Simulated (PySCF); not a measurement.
An unknown gives this computed stick spectrum. Theory: PySCF 2.14.0, density-fitted response routines, TDDFT CAM-B3LYP/def2-SVPD, vertical, gas phase, core orbitals frozen in the response. Geometries: PBE0-D3(BJ)/def2-SVP, one conformer each. Relativistic effects are left out although some hold elements past zinc.

| state | E (eV) | f | main configurations (H = HOMO, L = LUMO) |
| --- | --- | --- | --- |
| S1 | 3.88 | 0.0074 | H→L+1 (56%), H-1→L (40%) |
| S2 | 4.03 | 0.048 | H-2→L (84%), H→L (12%) |
| S3 | 4.07 | 0.275 | H→L (80%), H-2→L (12%) |
| S4 | 4.41 | 0.0019 | H-2→L+1 (96%) |
| S5 | 4.88 | 0.200 | H-1→L (54%), H→L+1 (39%) |
| S6 | 5.06 | 0.0023 | H-3→L (95%) |
| S7 | 5.21 | 0.367 | H-1→L+1 (86%) |
| S8 | 5.49 | 0.0080 | H-3→L+1 (97%) |
| S9 | 6.02 | 0.0045 | H-4→L (94%) |
| S10 | 6.40 | 0.073 | H-4→L+1 (46%), H→L+3 (42%) |

Triplets computed (Tamm–Dancoff): 2.37, 3.30, 3.45, 3.50 eV.

Orbital energies (eV): HOMO-3 -9.67, HOMO-2 -8.57, HOMO-1 -8.54, HOMO -7.70, LUMO -1.33, LUMO+1 -0.71, LUMO+2 1.38.

Problem. Which candidate is it?
A. `C=CC[C@H]1CC[SiH2]C1`
B. `CC#C[C@H]1C=C[CH2][GeH2]1`
C. `C=Cc1ccpc(C)p1`

Solution. C. Its S1, at 3.88 eV, is the lowest among the candidates; the nearest of the others has S1 at 6.01 eV. S1 is HOMO→LUMO+1 (56%), HOMO-1→LUMO (40%). Löwdin shares by element: HOMO carbon 45% or more, phosphorus 17% or more (atoms not listed hold the other 38%); LUMO phosphorus 35%, carbon 26% or more (atoms not listed hold the other 39%). At the same level the other candidates give, for their lowest levels:
- `C=CC[C@H]1CC[SiH2]C1`: 7.28 eV (f 0.130); 7.34 eV (f 0.336); 7.62 eV (f 0.005); 7.73 eV (f 0.018); 7.94 eV (f 0.016); T1 4.36 eV; HOMO -8.71, LUMO 1.23 eV
- `CC#C[C@H]1C=C[CH2][GeH2]1`: 6.01 eV (f 0.011); 6.37 eV (f 0.012); 6.39 eV (f 0.006); 6.52 eV (f 0.031); 6.68 eV (f 0.008); T1 4.33 eV; HOMO -7.94, LUMO 1.07 eV

Shape of the structure used: `[CH2:1]=[CH:2][c:3]1[cH:4][cH:5][p:6][c:7]([CH3:8])[p:9]1`: C1–C2–C3–C4 -1°.

Cost: 3 timed runs behind this (TDDFT CAM-B3LYP/def2-SVPD; inputs of 17 to 22 atoms) took 4.5 to 13 min of wall time each, on one thread of various Arm Neoverse processors. The hosts were shared, so the times are rough.
